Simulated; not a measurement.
Series: H-ended zinc-blende III-V and SiC nanodots of 14 atoms. Gas-phase values, no solvent. Each species was relaxed from one start; no search for lower structures was made at this level. The AlAs and AlP dots distorted from the zinc-blende shape on relaxing, each with two surface hydrogens bridging Al atoms (uneven Al–H–Al bridges); their values are for these distorted structures. In the def2 sets, atoms past Kr (here In and Sb) carry core potentials.

The vertical ionisation energy (Delta-SCF) from two functionals at the same geometries (PBE-D3(BJ)/def2-SVP), both: PBE-D3(BJ)/def2-SVP and PBE0-D3(BJ)/def2-SVP.

```json
[
 {"species": "GaAs", "PBE-D3(BJ)/def2-SVP (eV)": "7.62", "PBE0-D3(BJ)/def2-SVP (eV)": "8.06"},
 {"species": "InP (In7P7H20 nanodot)", "PBE-D3(BJ)/def2-SVP (eV)": "7.42", "PBE0-D3(BJ)/def2-SVP (eV)": "7.85"},
 {"species": "AlAs (Al7As7H20 nanodot)", "PBE-D3(BJ)/def2-SVP (eV)": "7.66", "PBE0-D3(BJ)/def2-SVP (eV)": "8.16"},
 {"species": "AlP (Al7P7H20 nanodot)", "PBE-D3(BJ)/def2-SVP (eV)": "7.79", "PBE0-D3(BJ)/def2-SVP (eV)": "8.37"},
 {"species": "InSb (In7Sb7H20 nanodot)", "PBE-D3(BJ)/def2-SVP (eV)": "7.23", "PBE0-D3(BJ)/def2-SVP (eV)": "7.58"},
 {"species": "SiC", "PBE-D3(BJ)/def2-SVP (eV)": "8.35", "PBE0-D3(BJ)/def2-SVP (eV)": "8.93"}
]
```

Over these rows, drawn at random from the members with no instability flagged (it was tested for open shells, ions and some series alone), PBE minus PBE0-D3(BJ): mean -0.48 eV, from -0.58 eV to -0.35 eV.
